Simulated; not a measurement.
Consider the substitution at a C–C bond: `CC[AsH][SiH3]` + `O=CO` → `COC=O` + `C[AsH][SiH3]`.

Isolated molecules relaxed with PBE0-D4/def2-TZVP; ΔE leaves out vibrations. CCSD(T)/CBS adds triple-zeta CCSD(T) − MP2 to the extrapolated MP2 energy (def2 sets, frozen cores). This one scheme is used for every species. Functionals use def2-TZVPP. B3LYP here is the variant with VWN-RPA as its local correlation; programs differ in this. For As outer-core shells are correlated without core-valence functions, which leaves a few kJ/mol of doubt a bond. Scalar relativity is left out up to krypton. Each species was taken in one conformer, which may not be the lowest.

`CC[AsH][SiH3]`:

```xyz
13

C    -1.025    0.947    1.736
C    -0.358    0.728    0.391
As   -0.540   -1.161   -0.205
Si    1.044   -1.052   -1.951
H    -0.964    1.997    2.036
H    -0.547    0.352    2.518
H    -2.081    0.668    1.709
H    -0.836    1.333   -0.384
H     0.696    1.006    0.421
H     0.490   -1.730    0.766
H     1.388   -2.427   -2.397
H     2.290   -0.345   -1.546
H     0.441   -0.317   -3.095
```

`O=CO`:

```xyz
5

O    -0.052   -0.032   -1.334
C    -0.141   -0.346   -0.186
O     0.193    0.426    0.851
H    -0.511   -1.316    0.177
H     0.512    1.267    0.492
```

`COC=O`:

Z-matrix (Å, degrees):
```
C
O 1 1.427
H 1 1.091 2 110.5
H 1 1.087 2 105.9 3 119.7
H 1 1.091 2 110.5 3 -120.5
C 2 1.330 1 115.2 3 60.3
O 6 1.196 2 125.8 1 0.0
H 6 1.100 2 109.2 1 180.0
```

`C[AsH][SiH3]`:

```xyz
10

C    -0.479   -1.505   -0.403
As   -0.176   -0.447    1.243
Si    0.204    1.612    0.152
H    -0.465   -2.562   -0.139
H     0.269   -1.310   -1.170
H    -1.468   -1.257   -0.790
H     1.319   -0.728    1.346
H    -1.096    2.112   -0.371
H     1.149    1.481   -0.990
H     0.743    2.603    1.121
```

Task: Is it downhill or uphill in electronic energy at CCSD(T)/CBS, and by how much? (Best estimate.)

Result: Computed: Uphill: ΔE = +39.5 kJ/mol.

Task: What do these levels give: PBE0-D4, r2SCANh-D4, BHLYP-D4, CAM-B3LYP-D4, PBE-QIDH, PBE, BLYP, B3LYP, r2SCAN0, BHLYP, CAM-B3LYP, HF/CBS(def2)? (Best estimate.)

Result: The calculation gave: PBE0-D4 39.0, r2SCANh-D4 35.6, BHLYP-D4 33.3, CAM-B3LYP-D4 32.0, PBE-QIDH 39.9, PBE 35.5, BLYP 28.2, B3LYP 30.0, r2SCAN0 36.1, BHLYP 30.4, CAM-B3LYP 30.0, HF/CBS(def2) 26.4 kJ/mol.

Largest T1 diagnostic among the species: 0.016.

In def2-TZVPP, CCSD(T) changes the Hartree–Fock value by +10.4 kJ/mol (the triples alone add +0.4 kJ/mol) and MP2 changes it by +15.7 kJ/mol. The D4 term adds +3.1 kJ/mol with B3LYP and +1.8 kJ/mol with PBE0; it sums over pairs of atoms, weighted by their polarisabilities, and B3LYP, whose exchange is more repulsive, gets the larger term. Leaving LDA and LC-ωPBE aside and taking each functional with its dispersion term where it has one, the values, not all of them listed here, spread over 8.0 kJ/mol, from BLYP-D4 to PBE-QIDH.

Wall times of runs on species here (5 to 13 atoms): BLYP-D4/def2-TZVPP single point (4 runs), 1.2 to 2.2 s each; BHLYP-D4/def2-TZVPP single point (4 runs), 1.6 to 3.8 s each; CAM-B3LYP-D4/def2-TZVPP single point (4 runs), 1.9 to 4.2 s each; B3LYP-D4/def2-TZVPP single point (4 runs), 2 to 6 s each; PBE0-D4/def2-TZVP relaxation (4 runs), 11 to 35 s each; PBE0-D4/def2-TZVP vibrational analysis (4 runs), 51 s to 3.4 min each. They ran on 2 to 4 threads of AMD EPYC or Arm Neoverse V2 (where recorded). Some hosts were shared, and the program was a development build.
